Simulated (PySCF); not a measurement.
Species: C4H10Se.
Atom-mapped SMILES: `[CH3:1][CH2:2][CH2:3][Se:4][CH3:5]` (hydrogens: H6, H7, H8 on C1; H9, H10 on C2; H11, H12 on C3; H13, H14, H15 on C5)

Cartesian coordinates in Å at the PBE0-D3(BJ)/def2-SVP level; atoms count from 1:
```
atom  x, y, z in Å
C1    -2.1547    0.5797    0.2881
C2    -0.8792    0.1082   -0.3960
C3    -0.0428   -0.7942    0.4952
Se4    1.5919   -1.4762   -0.3206
C5     2.5821    0.1934   -0.3626
H6    -1.9327    1.1472    1.2062
H7    -2.7942   -0.2710    0.5736
H8    -2.7457    1.2330   -0.3715
H9    -0.2800    0.9823   -0.7020
H10   -1.1210   -0.4320   -1.3260
H11   -0.6078   -1.6970    0.7780
H12    0.2343   -0.2874    1.4342
H13    2.6569    0.6212    0.6471
H14    3.5921   -0.0428   -0.7240
H15    2.1220    0.9187   -1.0471
```

Computed, not measured: core-valence-separated Tamm–Dancoff BHandHLYP/aug-pcX-1 (pcseg-1 on H, def2-SVPD on Se) in PySCF, non-relativistic, gas phase, PBE0-D3(BJ)/def2-SVP geometry. Absolute energies from this functional tend to lie a few eV below measured edges; no shift was applied.

The lowest roots of each edge with f over 0.003 (five at most, numbered afresh; weaker and dark ones are left out), with transition dipoles (au) in the frame of the coordinates:

| root | edge | E (eV) | f | μx | μy | μz |
| --- | --- | --- | --- | --- | --- | --- |
| 1 | C | 284.95 | 0.0449 | -0.0450 | -0.0663 | 0.0004 |
| 2 | C | 285.00 | 0.0522 | 0.0701 | -0.0318 | -0.0394 |
| 3 | C | 285.28 | 0.0075 | -0.0273 | 0.0123 | 0.0134 |
| 4 | C | 285.66 | 0.0155 | -0.0119 | -0.0146 | 0.0431 |
| 5 | C | 286.04 | 0.0284 | -0.0115 | 0.0346 | -0.0523 |

**Question.** Molecules are fixed in this frame and the field points along z. What effective strengths 3 f cos²θ do the roots have (θ between field and μ)?

**Answer.** root 1 (C5): 0.000, root 2 (C3): 0.032, root 3 (C1): 0.004, root 4 (C2): 0.039, root 5 (C1): 0.057. Root 5 is the strongest. Averaged over all orientations cos²θ is 1/3, which gives f back.

 Relativistic effects, spin–orbit coupling among them, are left out although an element past zinc is present.

The run took 15 s on an Arm Neoverse V1 with one thread, on a shared host.

One conformer stands for the species.
